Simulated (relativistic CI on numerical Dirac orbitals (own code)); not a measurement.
Method of calculation: Dirac-Coulomb-Breit CI, KLI orbitals optimised for each configuration, model QED (radiative potential, 1s self-energy scaled to tabulated hydrogen-like ionisation energies), unscaled Slater integrals (own radial code, finite nucleus).

The strongest absorption lines from the ground level of an ion, among the configurations computed and to levels below about 8460 eV (vacuum wavelength in Å, gf): 1.5817 (0.074), 1.9957 (0.00021), 4.5188 (1.8), 4.6778 (0.1).

**Question.** Which ion is it?
A. Bh XCII
B. Pa LXXVIII
C. Bh XCVI
D. Bh XCIV

**Answer.** D. Bh XCIV has 14 electrons and the ground level 3s2.3p2 3P_0; the strongest line goes to 3s2.3p.3d 3D°_1. The pattern of lines fixes the number of electrons, and along that sequence the line energies rise steadily with the charge (about as its square where n changes within one kind of shell, about linearly where n is kept but much faster in heavy ions where fine structure, which grows about as Z⁴, sets the gap, and irregularly where shells cross), which fixes Z. Configurations outside the model, such as inner-shell arrays, can give stronger lines. At this charge energies of transitions that change n are usually good to better than 1 %, and those within a shell (Δn = 0) to a few per cent.

LS names give the leading component of a level, which can be under half, so a name can repeat, a term be missing and a line seem to break the LS rules.

The run behind this took 1.2 s on one thread (processor not recorded).
